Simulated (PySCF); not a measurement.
$^{17}$O chemical shifts

Rapidly exchanging positions averaged, isolated molecule, no relativistic terms, one computed conformer. GIAO PBE0/pcSseg-1 shieldings; GFN2-xTB geometry; PySCF 2.14.0 with density-fitted response routines.

Shieldings were converted by a linear fit to measured shifts: $^{17}$O (scatter 10.7 ppm rms, 12.2 ppm with the 3 outliers that the fit left out vs liquid water, solution or neat liquid). A few per cent of atoms miss by over 2 rms, more outside the fitted compound classes.

Task: Give the $^{17}$O shifts of `O=[P@@H]1CCC[C@@H](F)[C@@H]1[SiH3]`, `CO[Si@@H](S)CS(=O)(=O)O`, `CO[Si](C)(OC)OC`.

Result: 
```tsv
compound	environment	δ (ppm)
O=[P@@H]1CCC[C@@H](F)[C@@H]1[SiH3]	P=O oxygen	36.8
[CH3:1][O:2][Si@@H:3]([SH:4])[CH2:5][S:6](=[O:7])(=[O:8])[OH:9]	O7: S=O oxygen	200.1
[CH3:1][O:2][Si@@H:3]([SH:4])[CH2:5][S:6](=[O:7])(=[O:8])[OH:9]	O8: S=O oxygen	192.6
[CH3:1][O:2][Si@@H:3]([SH:4])[CH2:5][S:6](=[O:7])(=[O:8])[OH:9]	O9: oxygen bonded to S, H	152.2
[CH3:1][O:2][Si@@H:3]([SH:4])[CH2:5][S:6](=[O:7])(=[O:8])[OH:9]	O2: oxygen bonded to C, Si	-24.0
CO[Si](C)(OC)OC	oxygen bonded to C, Si (×3)	-11.9
```

Task: Order these by $^{17}$O shift, lowest first.
A. C[C@@H]1C[C@H](F)[S@@]1=O
B. FC(F)Oc1nccn1[SiH3]
C. CCP(C)(C)=O
D. CS(=O)(=O)C([SiH3])([SiH3])[SiH3]

Result: A (12.1 ppm, S=O oxygen), C (50.8 ppm, P=O oxygen), B (112.9 ppm, ether oxygen), D (177.3 ppm, S=O oxygen).

Cost: 7 timed runs behind this (PBE0/pcSseg-1 NMR shielding; inputs of 14 to 21 atoms) needed 19 s to 2.3 min of wall time each (median 61 s), on one thread of various Arm Neoverse processors (where recorded). Some hosts were shared, so the times are rough.
